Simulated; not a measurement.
`BC(=C)Cl` + NH₃ → `BN` + `C=CCl`  (ligand exchange at a B–C bond)

Calculated with an electronic-structure code (gas phase, PBE0-D4/def2-TZVP geometries, no zero-point term in ΔE). CBS: MP2 limit from def2 TZ/QZ plus the TZ coupled-cluster correction, frozen cores. This one scheme is used for every species. DFT in def2-TZVPP.

Problem. Is it downhill or uphill in electronic energy at CCSD(T)/CBS, and by how much? (An estimate is asked.)

Solution. The calculation gave: Downhill: ΔE = -27.7 kcal/mol.

Problem. What do these levels give: LDA (SPW92), B97M-V, PBE-QIDH, PBE0, MP2/def2-TZVPP, SCS-MP2/def2-QZVPP? (An estimate is asked.)

Solution. Computed: LDA (SPW92) -31.3, B97M-V -27.8, PBE-QIDH -28.6, PBE0 -29.2, MP2/def2-TZVPP -28.0, SCS-MP2/def2-QZVPP -27.8 kcal/mol.

Problem. What do rigid-rotor, harmonic-oscillator terms from PBE0-D4/def2-TZVP frequencies (298.15 K, 1 bar) make of the CCSD(T)/CBS value? (An estimate is asked.)

Solution. The calculation gave: ΔZPE = +1.6 kcal/mol, ΔH = -26.7 kcal/mol, ΔS = 3 J/(mol·K), ΔG = -26.9 kcal/mol.

Largest T1 diagnostic among the species: 0.012.

The D4 term adds +1.1 kcal/mol with B3LYP and +0.6 kcal/mol with PBE0; it sums over pairs of atoms, weighted by their polarisabilities, and B3LYP, whose exchange is more repulsive, gets the larger term. At CCSD(T), def2-SVP lies −4.8 kcal/mol from the extrapolated value and def2-TZVPP −0.6 kcal/mol. Leaving LDA and LC-ωPBE aside and taking each functional with its dispersion term where it has one, the values, not all of them listed here, spread over 2.3 kcal/mol, from CAM-B3LYP-D4 to revPBE-D4. LDA lies −1.9 kcal/mol from PBE without D4.

B3LYP here is the variant with VWN-RPA as its local correlation; programs differ in this.

Wall-clock times of runs on species here (4 to 8 atoms): CCSD(T)/def2-SVP single point (4 runs), 0.35 to 2.4 s each on 2 to 4 threads; LC-wPBE/def2-TZVPP single point (3 runs), 0.55 to 2.5 s each on 2 to 4 threads; CCSD(T)/def2-TZVPP single point (4 runs), 1.6 to 50 s each on 2 to 4 threads; MP2/def2-QZVPP single point, 19 s on 2 threads. They ran on various AMD EPYC, Arm Neoverse and Intel Xeon processors (where recorded). Some hosts were shared, and the program was a development build.
